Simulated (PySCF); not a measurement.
Species: Rh(C5H4CCH)(CO)2, C₉H₅O₂Rh (singlet state).
Geometry (PBE0-D3(BJ)/def2-SVP, Å), atoms numbered from 1 in this order:
```
atom  x, y, z in Å
Rh1    0.0328    0.5348   -0.9911
C2    -0.0391   -0.6959    0.9623
C3    -0.1129   -2.1101    1.0445
C4    -0.1815   -3.3174    1.1471
C5    -1.1396    0.2203    0.8879
C6    -0.6338    1.5635    0.9488
C7     0.7714    1.4926    0.9557
C8     1.1451    0.1045    0.9112
H9    -0.2402   -4.3871    1.2246
H10   -2.1894   -0.0685    0.8937
H11   -1.2362    2.4698    0.9617
H12    1.4608    2.3346    0.9783
H13    2.1616   -0.2855    0.9330
C14    1.3494    0.5309   -2.2910
O15    2.1713    0.5232   -3.0882
C16   -1.2673    0.5452   -2.3062
O17   -2.0807    0.5443   -3.1121
```

Level of theory: PBE0-D3(BJ)/def2-SVP geometry optimisation, gas phase, def2 core potentials past Kr (PySCF 2.14.0).

**Question.** Which atoms are bound to Rh1, and at what distances?

**Answer.** 7 atoms: C16 1.849 Å, C14 1.850 Å, C5 2.237 Å, C8 2.245 Å, C7 2.292 Å, C6 2.295 Å, C2 2.310 Å. The nearest atom not counted as bound is H10, at 2.98 Å (others tie with it).

**Question.** List the angles at Rh1, the widest 15.

**Answer.** 
| angle | degrees | distance of the outer atoms (Å) |
| --- | --- | --- |
| C5–Rh1–C14 | 164.3 | 4.05 |
| C8–Rh1–C16 | 162.1 | 4.05 |
| C7–Rh1–C16 | 145.9 | 3.96 |
| C6–Rh1–C14 | 143.3 | 3.94 |
| C2–Rh1–C14 | 128.0 | 3.74 |
| C2–Rh1–C16 | 125.6 | 3.71 |
| C6–Rh1–C16 | 113.2 | 3.47 |
| C7–Rh1–C14 | 111.6 | 3.44 |
| C8–Rh1–C14 | 104.0 | 3.24 |
| C5–Rh1–C16 | 103.3 | 3.21 |
| C14–Rh1–C16 | 90.0 | 2.62 |
| C5–Rh1–C8 | 61.4 | 2.29 |
| C2–Rh1–C6 | 61.0 | 2.34 |
| C2–Rh1–C7 | 60.9 | 2.33 |
| C5–Rh1–C7 | 60.9 | 2.30 |

**Question.** Describe the arrangement about Rh1 in numbers.

**Answer.** Angles from 35.7° to 164.3°. Some of the bound atoms are bonded to each other. The Rh–C distances aren't all alike: 1.849 to 2.310 Å.

**Question.** What are the other bond lengths?

**Answer.** C2–C3 1.418 Å; C2–C5, C2–C8 1.432 Å; C3–C4 1.214 Å; C5–C6, C7–C8 1.437 Å; C6–C7 1.407 Å; C14–O15, C16–O17 1.145 Å. (A selection.)

**Question.** Give some angles away from the centre.

**Answer.** Rh1–C2–C3 125.6°, Rh1–C2–C5 68.9°, C3–C2–C5 126.9°, C5–C2–C8 106.0°, C2–C3–C4 178.4°, Rh1–C5–C2 74.4°, Rh1–C5–C6 73.7°, C2–C5–C6 109.0°, Rh1–C6–C5 69.3°, Rh1–C6–C7 72.0°.

Point group: near Cs, missed by 0.17 Å at most; the miss may be what the optimiser left on a soft mode. Charge 0, singlet. Not checked by PBE0-D3(BJ)/def2-SVP frequencies.

The PBE0-D3(BJ)/def2-SVP geometry optimisation behind this (17 atoms in its input) took 6 min of wall time on one thread of Intel Xeon Platinum 8488C, with a peak memory of 1.1 GiB. The host was shared, so the time is rough.
